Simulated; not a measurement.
Reactions of GeH6Sn (`[GeH3][SnH3]`).

Isolated molecules relaxed with PBE0-D4/def2-TZVP; ΔE leaves out vibrations. CCSD(T)/CBS adds triple-zeta CCSD(T) − MP2 to the extrapolated MP2 energy (def2 sets, frozen cores). This one scheme is used for every species, atoms too. Functionals use def2-TZVPP. B3LYP here is the variant with VWN-RPA as its local correlation; programs differ in this. Open shells (•) are unrestricted, without spin–orbit coupling. Spin–orbit coupling would lower the free atoms: clearly for Ge; strongly for Sn. Elements past krypton have def2 core potentials. Bonds to Ge, Sn are less sure, by a few kJ/mol each and by 10 to 20 or more in all where they break to atoms, as the def2 sets lack core-valence functions. Scalar relativity is left out up to krypton. Each species was taken in one conformer, which may not be the lowest.

```json
{"reaction": "`[GeH3][SnH3]` + `CO[SiH2]N` → `CO[SiH2][NH][GeH3]` + `[SnH4]`", "B3LYP-D4 (kJ/mol)": "42", "PBE0-D4 (kJ/mol)": "48", "HF/CBS(def2) (kJ/mol)": "29", "MP2/CBS(def2) (kJ/mol)": "46", "CCSD(T)/CBS(def2) (kJ/mol)": "44"}
{"reaction": "`[GeH3][SnH3]` → `[GeH3]`• + `[SnH3]`•", "B3LYP-D4 (kJ/mol)": "268", "PBE0-D4 (kJ/mol)": "276", "HF/CBS(def2) (kJ/mol)": "191", "MP2/CBS(def2) (kJ/mol)": "303", "CCSD(T)/CBS(def2) (kJ/mol)": "296"}
{"reaction": "`[GeH3][SnH3]` + CH₃OH → `O[CH2][GeH3]` + `[SnH4]`", "B3LYP-D4 (kJ/mol)": "76", "PBE0-D4 (kJ/mol)": "78", "HF/CBS(def2) (kJ/mol)": "74", "MP2/CBS(def2) (kJ/mol)": "81", "CCSD(T)/CBS(def2) (kJ/mol)": "78"}
{"reaction": "`[GeH3][SnH3]` → `[SnH4]` + `[GeH2]`", "B3LYP-D4 (kJ/mol)": "201", "PBE0-D4 (kJ/mol)": "226", "HF/CBS(def2) (kJ/mol)": "183", "MP2/CBS(def2) (kJ/mol)": "239", "CCSD(T)/CBS(def2) (kJ/mol)": "221"}
{"reaction": "`[GeH3][SnH3]` + `OC(F)(F)F` → `FC(F)(F)[O][SnH3]` + GeH₄", "B3LYP-D4 (kJ/mol)": "3", "PBE0-D4 (kJ/mol)": "17", "HF/CBS(def2) (kJ/mol)": "-7", "MP2/CBS(def2) (kJ/mol)": "7", "CCSD(T)/CBS(def2) (kJ/mol)": "5"}
{"reaction": "`[GeH3][SnH3]` + NH₃ → `[NH2][SnH3]` + GeH₄", "B3LYP-D4 (kJ/mol)": "60", "PBE0-D4 (kJ/mol)": "66", "HF/CBS(def2) (kJ/mol)": "49", "MP2/CBS(def2) (kJ/mol)": "61", "CCSD(T)/CBS(def2) (kJ/mol)": "60"}
{"reaction": "`[GeH3][SnH3]` + `[OH]`• → `[GeH3][SnH2]`• + H₂O", "B3LYP-D4 (kJ/mol)": "-191", "PBE0-D4 (kJ/mol)": "-193", "HF/CBS(def2) (kJ/mol)": "-122", "MP2/CBS(def2) (kJ/mol)": "-221", "CCSD(T)/CBS(def2) (kJ/mol)": "-195"}
{"reaction": "`[GeH3][SnH3]` → Ge• + 6 H• + Sn•", "B3LYP-D4 (kJ/mol)": "1893", "PBE0-D4 (kJ/mol)": "1863", "HF/CBS(def2) (kJ/mol)": "1395", "MP2/CBS(def2) (kJ/mol)": "1855", "CCSD(T)/CBS(def2) (kJ/mol)": "1927"}
{"reaction": "`[GeH3][SnH3]` + `N=C=O` → `O=C=[N][SnH3]` + GeH₄", "B3LYP-D4 (kJ/mol)": "2", "PBE0-D4 (kJ/mol)": "9", "HF/CBS(def2) (kJ/mol)": "-25", "MP2/CBS(def2) (kJ/mol)": "-2", "CCSD(T)/CBS(def2) (kJ/mol)": "-1"}
{"reaction": "`[GeH3][SnH3]` + `BNC` → `B[N](C)[GeH3]` + `[SnH4]`", "B3LYP-D4 (kJ/mol)": "53", "PBE0-D4 (kJ/mol)": "59", "HF/CBS(def2) (kJ/mol)": "47", "MP2/CBS(def2) (kJ/mol)": "52", "CCSD(T)/CBS(def2) (kJ/mol)": "52"}
```

Largest T1 diagnostic: 0.018, for `N=C=O`.

Wall times of runs on species here (2 to 14 atoms): PBE0-D4/def2-TZVPP single point (21 runs), 0.2 to 15 s each on 2 to 4 threads, plus one NVIDIA H100 GPU for one of the runs; B3LYP-D4/def2-TZVPP single point (21 runs), 0.25 to 15 s each on 2 to 4 threads, plus one NVIDIA H100 GPU for one of the runs; CCSD(T)/def2-TZVPP single point (21 runs), 0.3 s to 6.6 min each on 2 to 4 threads, plus one NVIDIA H100 GPU for 4 of the runs; PBE0-D4/def2-TZVP relaxation (21 runs), 0.8 s to 2.6 min each on 2 to 4 threads, plus one NVIDIA H100 GPU for 3 of the runs; PBE0-D4/def2-TZVP vibrational analysis (19 runs), 0.8 s to 2.8 min each on 2 to 4 threads, plus one NVIDIA H100 GPU for one of the runs. They ran on various AMD EPYC and Arm Neoverse processors (where recorded). Some hosts and some GPUs were shared, and the program was a development build.
